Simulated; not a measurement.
CrCl tetrapyrazinoporphyrazine (C24H8ClCrN16), 50 atoms. Hardware: 2 threads of AMD EPYC 7R13 on a shared host and a share (18 GiB) of an NVIDIA H100 80GB HBM3.

Single mean-field runs in def2-SVP are fitted with def2-universal-jkfit.

How many basis functions does each of these runs have, and roughly what does it cost? HF/def2-SVP, charge 0 quartet, energy, from earlier orbitals; r2SCAN-D4/def2-SVP, charge 0 doublet, energy, from earlier orbitals; r2SCANh-D4/def2-SVP, charge -1 triplet at the geometry of the charge 0 quartet, energy, from earlier orbitals; r2SCAN-D4/def2-SVP, charge 1 quintet at the geometry of the charge 0 quartet, energy, from earlier orbitals; HF/def2-SVP, charge 1 quintet at the geometry of the charge 0 quartet, energy, from earlier orbitals; r2SCAN-D4/def2-SVP, charge -1 triplet at the geometry of the charge 0 quartet, energy, from earlier orbitals; PBE-D4/def2-SVP, charge 1 quintet at the geometry of the charge 0 quartet, energy, from earlier orbitals; HF/STO-3G, charge 0 doublet, energy; HF/STO-3G, charge 0 quartet, energy; PBE0-D4/def2-SVP, charge 1 quintet at the geometry of the charge 0 quartet, energy; r2SCANh-D4/def2-SVP, charge 1 quintet at the geometry of the charge 0 quartet, energy, from earlier orbitals; B3LYP-D4/def2-SVP, charge -1 triplet at the geometry of the charge 0 quartet, energy, from earlier orbitals.

Other jobs shared the machine, so times can vary by a factor of up to 3. A dash marks memory too small to be measured apart from the calling script's.

```tsv
run	functions	fitting or Cholesky vectors	wall time	peak host memory (GiB)
HF/STO-3G, charge 0 quartet, energy	235	3402	8 s	–
PBE0-D4/def2-SVP, charge 1 quintet at the geometry of the charge 0 quartet, energy	649	3568	11 s	1.4
B3LYP-D4/def2-SVP, charge -1 triplet at the geometry of the charge 0 quartet, energy, from earlier orbitals	649	3568	13 s	1.4
HF/STO-3G, charge 0 doublet, energy	235	3419	13 s	–
PBE-D4/def2-SVP, charge 1 quintet at the geometry of the charge 0 quartet, energy, from earlier orbitals	649	3568	13 s	1.4
r2SCANh-D4/def2-SVP, charge 1 quintet at the geometry of the charge 0 quartet, energy, from earlier orbitals	649	3568	14 s	1.7
HF/def2-SVP, charge 1 quintet at the geometry of the charge 0 quartet, energy, from earlier orbitals	649	3568	14 s	1.1
r2SCAN-D4/def2-SVP, charge 1 quintet at the geometry of the charge 0 quartet, energy, from earlier orbitals	649	3568	15 s	1.8
r2SCAN-D4/def2-SVP, charge -1 triplet at the geometry of the charge 0 quartet, energy, from earlier orbitals	649	3568	16 s	1.8
r2SCAN-D4/def2-SVP, charge 0 doublet, energy, from earlier orbitals	649	3568	18 s	1.8
r2SCANh-D4/def2-SVP, charge -1 triplet at the geometry of the charge 0 quartet, energy, from earlier orbitals	649	3568	19 s	1.8
HF/def2-SVP, charge 0 quartet, energy, from earlier orbitals	649	3568	20 s	1.1
```
